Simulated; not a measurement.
Cn I, configuration [Rn] 5f14 6d10 7s2 (a chosen configuration; the ground configuration is not known). All-electron calculation, scalar-relativistic Kohn-Sham, exchange-only LDA, spin-polarised, spherical densities, point nucleus. Program: a radial shooting solver on a logarithmic mesh with Libxc functionals.

Normalised radial functions P(r) = r R(r), r in bohr:

r,5f,6p,6d
0.002112,0.0000,0.0188,0.0002
0.002885,0.0000,0.0296,0.0004
0.003941,0.0000,0.0461,0.0009
0.005385,0.0001,0.0704,0.0021
0.007356,0.0002,0.1044,0.0045
0.01005,0.0006,0.1480,0.0095
0.01373,0.0018,0.1961,0.0198
0.01876,0.0052,0.2329,0.0392
0.02562,0.0145,0.2284,0.0730
0.03473,0.0373,0.1474,0.1220
0.04744,0.0912,-0.0306,0.1801
0.06481,0.2018,-0.2424,0.2125
0.08855,0.3892,-0.3131,0.1601
0.121,0.6235,-0.0760,-0.0149
0.1653,0.7621,0.3291,-0.2303
0.2258,0.5710,0.3854,-0.2612
0.3084,-0.0633,-0.1570,0.0283
0.4214,-0.8714,-0.6211,0.3781
0.5711,-1.3112,-0.2126,0.3262
0.7802,-1.1645,0.7124,-0.1824
1.066,-0.6885,1.1227,-0.6991
1.456,-0.2768,0.8109,-0.8478
1.989,-0.0739,0.3391,-0.6692
2.718,-0.0122,0.0831,-0.3962
3.713,-0.0011,0.0109,-0.1817
5.072,0.0000,0.0006,-0.0624
6.929,0.0000,0.0000,-0.0148

5f: eigenvalue -70.975 eV, 1 radial node at r = 0.301 bohr, <r> = 0.710 bohr, 90 % of the charge inside 1.07 bohr. 6p: eigenvalue -59.965 eV, 4 radial nodes at r = 0.0453, 0.128, 0.287, 0.615 bohr, <r> = 1.17 bohr, 90 % of the charge inside 1.66 bohr. 6d: eigenvalue -6.946 eV, 3 radial nodes at r = 0.118, 0.302, 0.709 bohr, <r> = 1.77 bohr, 90 % of the charge inside 2.72 bohr.

Cost: the calculation behind this took 0.52 s (wall time) on one thread (processor not recorded).
